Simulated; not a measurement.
```yaml
crystal:
  periodic: [false, false, false]
  atoms:
    - {symbol: S, position_ang: [0.146988, 1.227679, -1.240350]}
    - {symbol: C, position_ang: [-0.360835, 0.069426, -0.050345]}
    - {symbol: B, position_ang: [0.807542, -0.642308, 0.554385]}
    - {symbol: Cl, position_ang: [0.523709, -1.802901, 1.729391]}
    - {symbol: H, position_ang: [-1.023357, 1.657660, -1.566676]}
    - {symbol: H, position_ang: [-1.003141, -0.648697, -0.472405]}
    - {symbol: H, position_ang: [-0.901447, 0.534523, 0.722793]}
    - {symbol: H, position_ang: [1.898957, -0.450103, 0.269544]}
basis:
  gaussian: {orbitals: def2-SVP}
hamiltonian: {xc: {name: SVWN5}}
accuracy: high
```

```sh
$ dft run in.yaml --threads 2 --pin off --events-out ev --progress --plain --max-ram 4352MiB
```

Output, abridged:

```
Functional definition: SVWN5
  name "SVWN5"
  cite "Dirac, Proc. Camb. Phil. Soc. 26, 376 (1930) doi:10.1017/S0305004100016108"
  cite "Slater, Phys. Rev. 81, 385 (1951) doi:10.1103/PhysRev.81.385"
  cite "Vosko, Wilk & Nusair, Can. J. Phys. 58, 1200 (1980) doi:10.1139/p80-159"
  exchange = slater_x
  correlation = vwn5_c
1905 factors; integrals over basis functions are off by at most 4.1e-9 eV
mean field evaluation 1: about -25024.0312 eV, gradient 5.7e1 eV
mean field evaluation 2: about -25010.0318 eV, gradient 8.9e1 eV
mean field evaluation 4: about -25032.3621 eV, gradient 3.2e0 eV
mean field evaluation 8: about -25032.3931 eV, gradient 2.0e-1 eV
mean field evaluation 16: about -25032.3932 eV, gradient 3.2e-6 eV
mean field -25032.39318718 eV, -919.9234820634 hartree, gradient 8.0e-8 eV, S^2 0.000000; 0 other end points of the search recorded, 0 dependent functions left out
reference -25032.39318994 eV, -919.9234821647 hartree; 24, 24 occupied and 60, 60 virtual orbitals, 1905 factors
Total energy: -25032.39318994 eV, -919.9234821647 hartree
```

Run time 3 s (2 threads of an Intel Xeon Platinum 8259CL on a shared host); peak host memory 0.22 GiB.
